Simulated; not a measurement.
Species: the mendelevium ion Md17+. Configuration: [Hg] 5f4.

Method: non-relativistic Kohn-Sham, PBE, spin-polarised, spherical densities, point nucleus; open shells are filled with parallel spins first (spin-orbit coupling, left out, can overturn this in heavy ions); relativity is left out, which matters for an element this heavy; computed with a radial shooting solver on a logarithmic mesh with Libxc functionals.

Energy parts (eV):
total: -869267.43
kinetic: 869126.88
electron-nucleus: -2032709.37
Hartree: 307743.45
exchange-correlation: -13428.39

Orbitals (lengths in bohr, moments of r in powers of bohr; <r^-3> diverges for s and p1/2):
orbital	occ.	eigenvalue (eV)	<1/r>	<r>	<r^-3>	<r^2>
1s up	1	-122303.8	100.4	0.01496	-	0.0002990
1s down	1	-122303.8	100.4	0.01496	-	0.0002990
2s up	1	-21910.34	23.91	0.06240	-	0.004559
2s down	1	-21910.23	23.91	0.06240	-	0.004559
2p up	3	-21276.37	23.96	0.05256	37660	0.003339
2p down	3	-21276.31	23.96	0.05256	37660	0.003339
3s up	1	-5954.944	9.499	0.1542	-	0.02706
3s down	1	-5953.645	9.499	0.1542	-	0.02706
3p up	3	-5638.552	9.469	0.1459	8705	0.02457
3p down	3	-5637.355	9.470	0.1459	8706	0.02457
3d up	5	-5047.260	9.431	0.1259	1601	0.01842
3d down	5	-5046.372	9.432	0.1259	1601	0.01842
4s up	1	-1830.123	4.391	0.3232	-	0.1173
4s down	1	-1829.629	4.392	0.3231	-	0.1173
4p up	3	-1679.107	4.321	0.3210	2363	0.1166
4p down	3	-1678.582	4.322	0.3209	2363	0.1165
4d up	5	-1396.339	4.186	0.3138	404.8	0.1128
4d down	5	-1395.715	4.187	0.3137	404.8	0.1127
4f up	7	-1001.406	3.986	0.2941	110.2	0.09994
4f down	7	-1000.420	3.986	0.2940	110.1	0.09986
5s up	1	-662.8605	2.146	0.6373	-	0.4522
5s down	1	-658.9988	2.149	0.6366	-	0.4513
5p up	3	-599.2909	2.069	0.6545	648.3	0.4785
5p down	3	-595.3620	2.072	0.6538	650.9	0.4776
5d up	5	-484.7718	1.909	0.6944	99.87	0.5425
5d down	5	-480.7453	1.912	0.6939	100.2	0.5420
5f up	4	-340.5629	1.632	0.7833	21.32	0.6987
5f down	0	-336.5345	1.631	0.7843	21.34	0.7012
6s up	1	-317.3009	1.137	1.174	-	1.523
6s down	1	-314.7738	1.130	1.179	-	1.537

The highest occupied level is 6s down at -314.77 eV. The configuration is held as typed, so some empty levels lie below it. Virial ratio -V/T = 2.00016.

Cost: the calculation behind this took 0.26 s on one thread (processor not recorded).
